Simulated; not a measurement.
Dy3+, 63 electrons, occupied as [Xe] 4f8.75 5d0.25 (fractional occupations, a model configuration). Method: scalar-relativistic Kohn-Sham, LDA (Slater exchange, Perdew-Wang correlation), spin-polarised, spherical densities, point nucleus; open shells are filled with parallel spins first (spin-orbit coupling, left out, can overturn this in heavy ions); computed with a radial shooting solver on a logarithmic mesh with Libxc functionals.

Normalised radial functions P(r) = r R(r), r in bohr:

r,5p down,4f up
0.001597,0.0024,0.0000
0.002165,0.0040,0.0000
0.00291,0.0067,0.0000
0.003944,0.0112,0.0000
0.005303,0.0182,0.0000
0.00713,0.0295,0.0000
0.009662,0.0475,0.0000
0.01299,0.0736,0.0001
0.01747,0.1096,0.0003
0.02367,0.1556,0.0009
0.03182,0.2009,0.0025
0.04279,0.2274,0.0070
0.05799,0.2016,0.0187
0.07796,0.0924,0.0460
0.1057,-0.1023,0.1071
0.1421,-0.2859,0.2222
0.191,-0.3035,0.4126
0.2589,-0.0400,0.6800
0.348,0.3448,0.9487
0.4679,0.4789,1.1171
0.6341,0.1148,1.1010
0.8526,-0.4996,0.9168
1.146,-0.9115,0.6502
1.553,-0.8796,0.3844
2.089,-0.5500,0.1896
2.831,-0.2144,0.0701
3.806,-0.0497,0.0183
5.117,-0.0058,0.0028
6.934,-0.0002,0.0002
9.323,0.0000,0.0000

5p down: eigenvalue -53.692 eV, 3 radial nodes at r = 0.0911, 0.267, 0.672 bohr, <r> = 1.48 bohr, 90 % of the charge inside 2.16 bohr. 4f up: eigenvalue -38.423 eV, 0 radial nodes, <r> = 0.787 bohr, 90 % of the charge inside 1.33 bohr.

Run time: the run behind this needed 0.4 s of wall time on one thread (processor not recorded).
